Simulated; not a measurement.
A set of 12 reactions (ligand exchange), with CCSD(T)/CBS values in kJ/mol:

| reaction | ΔE |
| --- | --- |
| `C[O][Al]([F])[O][SiH3]` + `C=CS` → `C=CS[SiH3]` + `C[O][Al]([OH])[F]` | 51.9 |
| `[F][In]([Cl])[Cl]` + CH₃OH → `C[O][In]([F])[Cl]` + HCl | 85.7 |
| `[NH2][Cd][O][SiH3]` + H–F → `[NH2][Cd][F]` + `O[SiH3]` | -5.7 |
| `B[Si](F)(F)[SiH3]` + NH₃ → `N[Si](F)(F)[SiH3]` + BH₃ | -100.5 |
| `CN[SiH2]Cl` + `BNC` → `BN(C)[SiH2]Cl` + CH₃NH₂ | 17.7 |
| `OC[SiH]1C[SiH2]1` + HCl → `Cl[SiH]1C[SiH2]1` + CH₃OH | -131.9 |
| `B[SiH](B)[SiH2]C` + `CN[SiH3]` → `C[SiH2]N(C)[SiH3]` + `B[SiH2]B` | -40.8 |
| `O[SiH2]O[Si](O)(O)O` + `C[SiH](O)F` → `C[SiH](F)O[SiH2]O` + `O[Si](O)(O)O` | 1.4 |
| `[CH3][SnH]([AlH2])[SiH3]` + HCl → `[CH3][SnH]([SiH3])[Cl]` + `[AlH3]` | -53.7 |
| `COB(N)N` + `O[SiH3]` → `COB(N)O[SiH3]` + NH₃ | -43.4 |
| `C[SiH](N)BF` + CH₃OH → `CO[SiH](C)N` + `BF` | -148.0 |
| `O[SiH](O)N[SiH2]Cl` + HBr → `Cl[SiH2]Br` + `N[SiH](O)O` | -20.4 |

Calculated with an electronic-structure code (gas phase, PBE0-D4/def2-TZVP geometries, no zero-point term in ΔE). CCSD(T)/CBS is the MP2 limit (def2-TZVPP, def2-QZVPP) plus CCSD(T) − MP2 in def2-TZVPP, frozen cores. This one scheme is used for every species. DFT in def2-TZVPP. B3LYP here is the variant with VWN-RPA as its local correlation; programs differ in this. Elements past krypton have def2 core potentials. For Br, Cd, In, Sn outer-core shells are correlated without core-valence functions, which leaves a few kJ/mol of doubt a bond. Scalar relativity is left out up to krypton. One conformer a species, not always the lowest. Close contacts that the SMILES don't draw, and that count in the energies: H···Si 1.64 Å in `OC[SiH]1C[SiH2]1`.

Problem. Give the mean, mean absolute and largest difference (level minus CCSD(T)/CBS, kJ/mol) for: r2SCAN-D4, PBE0-D4, B3LYP-D4, ωB97X-V, B2PLYP, PBE, PBE0, B3LYP, MP2/def2-TZVPP, MP2/def2-QZVPP, SCS-MP2/def2-QZVPP, HF/CBS(def2), MP2/CBS(def2), CCSD/CBS(def2). (An estimate is asked.)

Solution. Computed: 
```csv
level,mean,mean absolute,largest
r2SCAN-D4,1.1,3.6,13.1
PBE0-D4,4.5,7.1,18.4
B3LYP-D4,0.7,3.4,-8.1
ωB97X-V,-0.8,3.4,-8.7
B2PLYP,-0.7,3.0,-5.7
PBE,6.0,12.0,27.8
PBE0,4.3,8.4,19.1
B3LYP,0.5,5.8,-14.8
MP2/def2-TZVPP,-1.1,3.6,11.3
MP2/def2-QZVPP,-2.2,3.8,-9.7
SCS-MP2/def2-QZVPP,-3.3,4.6,-11.8
HF/CBS(def2),-7.5,17.1,-39.2
MP2/CBS(def2),-2.8,4.3,-9.3
CCSD/CBS(def2),-0.8,2.4,-5.6
```

The largest T1 diagnostic in the set is 0.016, for `C[O][In]([F])[Cl]` (customary mark 0.02).

CCSD(T)/CBS is a level of theory with its own doubt, and the functionals carry their triple-zeta basis error, so these figures describe this set and don't rank the functionals.

Wall times of runs on species here (2 to 16 atoms): PBE0-D4/def2-TZVPP single point (42 runs), 0.15 to 5.5 s each on 2 to 4 threads, plus one NVIDIA H100 GPU for 7 of the runs; wB97X-V/def2-TZVPP single point (42 runs), 0.4 to 13 s each on 2 to 4 threads, plus one NVIDIA H100 GPU for 7 of the runs; CCSD(T)/def2-TZVPP single point (42 runs), 0.25 s to 20 min each on 2 to 4 threads, plus one NVIDIA H100 GPU for 10 of the runs; PBE0-D4/def2-TZVP vibrational analysis (33 runs), 1.2 s to 4.1 min each on 2 to 4 threads, plus one NVIDIA H100 GPU for one of the runs. They ran on various AMD EPYC, Arm Neoverse and Intel Xeon processors (where recorded). Some hosts and some GPUs were shared, so the times are rough. The program was a development build.
